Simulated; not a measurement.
Reactions of `[F][Ge]([SH])([Cl])[Cl]`.

Isolated molecules relaxed with PBE0-D4/def2-TZVP; ΔE leaves out vibrations. CCSD(T)/CBS is the MP2 limit (def2-TZVPP, def2-QZVPP) plus CCSD(T) − MP2 in def2-TZVPP, frozen cores. This one scheme is used for every species. DFT in def2-TZVPP. For Ge outer-core shells are correlated without core-valence functions, which leaves a few kJ/mol of doubt a bond. Scalar relativity is left out up to krypton. One conformer a species, not always the lowest.

```
                                                                     reaction  PBE0-D4 (eV)  B2PLYP (eV)  r2SCAN-D4 (eV)  HF/CBS(def2) (eV)  CCSD(T)/CBS(def2) (eV)
         `[F][Ge]([SH])([Cl])[Cl]` + CH₃OH → `C[O][Ge]([SH])([Cl])[Cl]` + H–F          0.19         0.23            0.23               0.36                    0.11
                 `[F][Ge]([SH])([Cl])[Cl]` + H₂ → `[SH][GeH]([Cl])[Cl]` + H–F          0.37         0.45            0.53               0.39                    0.38
            `[F][Ge]([SH])([Cl])[Cl]` + H₂O → `[OH][Ge]([F])([Cl])[Cl]` + H₂S          0.19         0.07            0.11              -0.06                    0.14
           `[F][Ge]([SH])([Cl])[Cl]` + HCl → `[SH][Ge]([Cl])([Cl])[Cl]` + H–F         -0.14        -0.03           -0.04               0.06                   -0.12
         `[F][Ge]([SH])([Cl])[Cl]` + SiH₄ → `[F][Ge]([SiH3])([SH])[Cl]` + HCl          0.42         0.52            0.48               0.68                    0.45
             `[F][Ge]([SH])([Cl])[Cl]` + H–F → `[F][Ge]([F])([SH])[Cl]` + HCl          0.15         0.04            0.05              -0.05                    0.12
                              `[F][Ge]([SH])([Cl])[Cl]` → Cl₂ + `[F][Ge][SH]`          3.75         3.60            3.82               3.86                    3.68
`[F][Ge]([SH])([Cl])[Cl]` + `C[Si]Cl` → `[SH][Ge]([Cl])([Cl])[Cl]` + `C[Si]F`         -0.38        -0.40           -0.36              -0.40                   -0.42
             `[F][Ge]([SH])([Cl])[Cl]` + H–F → `[F][Ge]([F])([Cl])[Cl]` + H₂S          0.01        -0.14           -0.11              -0.33                   -0.02
           `[F][Ge]([SH])([Cl])[Cl]` + H₂S → `[SH][Ge]([SH])([Cl])[Cl]` + H–F          0.03         0.18            0.15               0.38                    0.05
```

Largest T1 diagnostic: 0.015, for `[F][Ge][SH]`.

Wall-clock times of runs on species here (2 to 10 atoms): PBE0-D4/def2-TZVPP single point (20 runs), 0.05 to 15 s each on 2 to 4 threads; CCSD(T)/def2-QZVPP single point (11 runs), 0.15 s to 2 min each on 2 to 4 threads, plus one NVIDIA H100 GPU for one of the runs; PBE0-D4/def2-TZVP relaxation (20 runs), 0.15 to 96 s each on 2 to 4 threads, plus one NVIDIA H100 GPU for 2 of the runs; PBE0-D4/def2-TZVP vibrational analysis (18 runs), 0.15 s to 2.7 min each on 2 to 4 threads, plus one NVIDIA H100 GPU for one of the runs. They ran on various AMD EPYC and Arm Neoverse processors (where recorded). Some hosts and some GPUs were shared, and the program was a development build.
